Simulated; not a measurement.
A set of 12 reactions (ligand exchange), with CCSD(T)/CBS values in kJ/mol:

```tsv
reaction	ΔE
`[SiH3]C1CO1` + `[OH][GaH][Br]` → `[SiH3][O][GaH][Br]` + `C1CO1`	-108.7
`P[SiH2][SeH]` + `OCF` → `FCO[SiH2][SeH]` + PH₃	-70.7
`CBNBN` + HBr → `NBBr` + `CBN`	-8.1
`B[SiH2][SiH2][SiH3]` + HCl → `B[SiH2][SiH2]Cl` + SiH₄	-73.9
`OCBO[SiH3]` + `OCF` → `FCOBO[SiH3]` + CH₃OH	-134.8
`FC[SiH2][ZnH]` + NH₃ → `N[SiH2]CF` + `[ZnH2]`	-22.0
`C[NH][Al]([F])[Br]` + H₂S → `[F][Al]([SH])[Br]` + CH₃NH₂	-18.4
`C[O][GaH][O]C` + H₂Se → `C[O][GaH][SeH]` + CH₃OH	-49.1
`N#CB(Cl)Cl` + CH₃OH → `COB(Cl)Cl` + `C#N`	-106.0
`C[SiH2]C(N)F` + `[NH2][SnH3]` → `C[SiH2][NH][SnH3]` + `NCF`	-89.0
`[SiH3]/C=C/Br` + `OC[TeH]` → `[SiH3]OC[TeH]` + `C=CBr`	-79.6
`[F][Sn]([F])([SiH3])[Cl]` + HBr → `[F][Sn]([F])([Cl])[Br]` + SiH₄	-43.4
```

Computed with an electronic-structure code on PBE0-D4/def2-TZVP structures; ΔE is electronic, products minus reactants. CBS: MP2 limit from def2 TZ/QZ plus the TZ coupled-cluster correction, frozen cores. This one scheme is used for every species. Functionals use def2-TZVPP. B3LYP here is the variant with VWN-RPA as its local correlation; programs differ in this. Elements past krypton have def2 core potentials. For Br, Ga, Se, Sn, Te outer-core shells are correlated without core-valence functions, which leaves a few kJ/mol of doubt a bond. Scalar relativity is left out up to krypton. One conformer a species, not always the lowest. Close contacts that the SMILES don't draw, and that count in the energies: Cl···B 2.28 Å in `B[SiH2][SiH2]Cl`.

Task: Give the mean, mean absolute and largest difference (level minus CCSD(T)/CBS, kJ/mol) for: PBE-D4, r2SCAN-D4, B3LYP-D4, ωB97X-V, r2SCAN, PBE0, MP2/def2-TZVPP, SCS-MP2/def2-TZVPP, HF/def2-QZVPP, MP2/def2-QZVPP, SCS-MP2/def2-QZVPP, HF/CBS(def2), MP2/CBS(def2), CCSD/CBS(def2). (An estimate is asked.)

Result: Computed: 
```
             level  mean  mean absolute  largest
            PBE-D4   8.3           10.1     17.2
         r2SCAN-D4   1.7            2.8      7.8
          B3LYP-D4   1.2            2.8      5.4
           ωB97X-V   0.7            2.1      5.9
            r2SCAN   1.7            3.0      8.3
              PBE0   4.9            7.6     13.7
    MP2/def2-TZVPP  -2.3            3.7    -10.4
SCS-MP2/def2-TZVPP  -2.7            5.2    -10.4
     HF/def2-QZVPP  -8.7           12.0    -26.6
    MP2/def2-QZVPP  -2.9            3.4    -12.1
SCS-MP2/def2-QZVPP  -3.2            4.8     -9.2
      HF/CBS(def2)  -8.8           12.1    -26.8
     MP2/CBS(def2)  -3.0            3.2    -13.2
    CCSD/CBS(def2)  -0.8            1.6     -3.7
```

The largest T1 diagnostic in the set is 0.016, for `[ZnH2]` (customary mark 0.02).

CCSD(T)/CBS is a level of theory with its own doubt, and the functionals carry their triple-zeta basis error, so these figures describe this set and don't rank the functionals.

Wall times of runs on species here (2 to 13 atoms): PBE-D4/def2-TZVPP single point (43 runs), 0.2 to 9.5 s each on 2 to 4 threads; B3LYP-D4/def2-TZVPP single point (43 runs), 0.25 to 36 s each on 2 to 4 threads; wB97X-V/def2-TZVPP single point (43 runs), 0.45 to 25 s each on 2 to 4 threads; CCSD(T)/def2-QZVPP single point (11 runs), 0.95 s to 2.1 min each on 2 threads, plus one NVIDIA H100 GPU for 2 of the runs; PBE0-D4/def2-TZVP relaxation (43 runs), 0.6 s to 6.1 min each on 2 to 4 threads; CCSD(T)/def2-TZVPP single point (41 runs), 0.25 s to 6.9 min each on 2 to 4 threads, plus one NVIDIA H100 GPU for 2 of the runs. They ran on various AMD EPYC, Arm Neoverse and Intel Xeon processors (where recorded). Some hosts and some GPUs were shared, so the times are rough. The program was a development build.
